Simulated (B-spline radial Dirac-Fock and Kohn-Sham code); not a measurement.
## X-ray scattering factor of Ho³⁺

System: holmium as Ho³⁺, configuration [Xe] 4f10, inside a Watson sphere of charge -3 and radius 2.4 Å (a model of the Madelung potential; inside it an electron's potential energy is raised by 18.0 eV).

Input of the calculation (task.json; shells as n, l, electrons):

```json
{"items": [{
  "Z": 67,
  "q": 3,
  "cfg": [[1, 0, 2], [2, 0, 2], [2, 1, 6], [3, 0, 2], [3, 1, 6], [3, 2, 10], [4, 0, 2], [4, 1, 6], [4, 2, 10], [4, 3, 10], [5, 0, 2], [5, 1, 6]],
  "A": 165,
  "rrms": 5.2022,
  "watson": [-3, 2.4],
  "do": ["scatter"],
  "s": [0.0, 0.05, 0.06, 0.08, 0.09, 0.11, 0.13, 0.16, 0.19, 0.23, 0.28, 0.34, 0.41, 0.49, 0.59, 0.71, 0.85, 1.03, 1.23, 1.48, 1.79, 2.15, 2.59],
  "pz": [0, 0.1, 0.15, 0.21, 0.31, 0.45, 0.66, 0.96, 1.4, 2.1, 3.0, 4.4, 6.4, 9.3, 14.0, 20.0, 29.0, 42.0, 62.0, 90.0, 130.0],
  "hv_scatter": [1000, 2000, 10000, 17479.3, 20000, 50000, 100000, 1000000]
}]}
```

Run with: `python xray_run.py task.json out`

Model: Dirac-Fock orbitals of the configuration average with a finite nucleus. Program: a radial finite-basis atomic code. f₀ is the Fourier transform of the spherical electron density, S the Waller-Hartree incoherent function, and s = sin θ/λ.

| s (Å⁻¹) | f₀ | S |
| --- | --- | --- |
| 0 | 64.000 | 0.000 |
| 0.05 | 63.391 | 0.653 |
| 0.06 | 63.128 | 0.928 |
| 0.08 | 62.472 | 1.595 |
| 0.09 | 62.084 | 1.979 |
| 0.11 | 61.196 | 2.827 |
| 0.13 | 60.177 | 3.751 |
| 0.16 | 58.451 | 5.216 |
| 0.19 | 56.553 | 6.706 |
| 0.23 | 53.873 | 8.655 |
| 0.28 | 50.477 | 10.977 |
| 0.34 | 46.577 | 13.593 |
| 0.41 | 42.462 | 16.400 |
| 0.49 | 38.377 | 19.250 |
| 0.59 | 34.047 | 22.328 |
| 0.71 | 29.709 | 25.551 |
| 0.85 | 25.587 | 28.909 |
| 1.03 | 21.590 | 32.758 |
| 1.23 | 18.551 | 36.540 |
| 1.48 | 16.057 | 40.535 |
| 1.79 | 13.785 | 44.326 |
| 2.15 | 11.429 | 47.500 |
| 2.59 | 8.912 | 50.344 |

f₀ starts at the number of electrons, 64, and has fallen to half at s ≈ 0.65 Å⁻¹. The sum of ⟨r²⟩ over the electrons is 33.51 bohr².
